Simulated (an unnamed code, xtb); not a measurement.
One start, two levels: S4Si, start arrangement: planar ring, atoms in the order S-S-Si-S-S.

```xyz
5

S     -0.0960     1.3386    -1.2287
S     -1.6728     0.7117     0.0736
Si    -0.9378    -0.8987     1.2741
S      1.0932    -1.2672     0.7139
S      1.6135     0.1155    -0.8329
```
Charge 0, spin multiplicity 1.

With GFN2-xTB as run in xtb the first stationary point (first-order saddle, 149i cm⁻¹; C2v, probably held by the symmetry of the start) lies 2.18 kcal/mol below the start; after following the imaginary mode down by a further 8.05 kcal/mol, the network of the start is kept, and the end is three-dimensional, 5 bonds (4 S with 2 neighbours, 1 Si with 2 neighbours); point group C2.

Problem. What does PBE0-D3(BJ)/def2-TZVP, restricted (unnamed code) give from the same start?

Solution. The same connectivity: the first stationary point (first-order saddle, 182i cm⁻¹; C2v, probably held by the symmetry of the start) lies 3.57 kcal/mol below the start; after following the imaginary mode down by a further 11.6 kcal/mol, the network of the start is kept, and the end is three-dimensional, 5 bonds (4 S with 2 neighbours, 1 Si with 2 neighbours); point group C2.
Bonds (Å): S1–S2 2.099, S1–S5 1.997, S2–Si3 2.136, Si3–S4 2.136, S4–S5 2.099; angles (°): S2–S1–S5 99.7, S1–S2–Si3 104.4, S2–Si3–S4 101.2, Si3–S4–S5 104.4, S1–S5–S4 99.7. The multiplicity was held at 1; other spin states were not compared, and one may lie lower.
PBE0-D3(BJ): Another start of this set ends 20.3 kcal/mol lower at this level (planar, 5 bonds (1 S with 1 neighbour, 3 S with 2 neighbours, 1 Si with 3 neighbours); C2v). Bonds are judged by distance (1.2 times the sum of covalent radii, 1.32 for bridging hydrogen, 1.5 where pieces are held stiffly; atoms across a flat four-ring of two O, N, S or halogen bridges, and doubly bridged s-block atoms, are not joined).
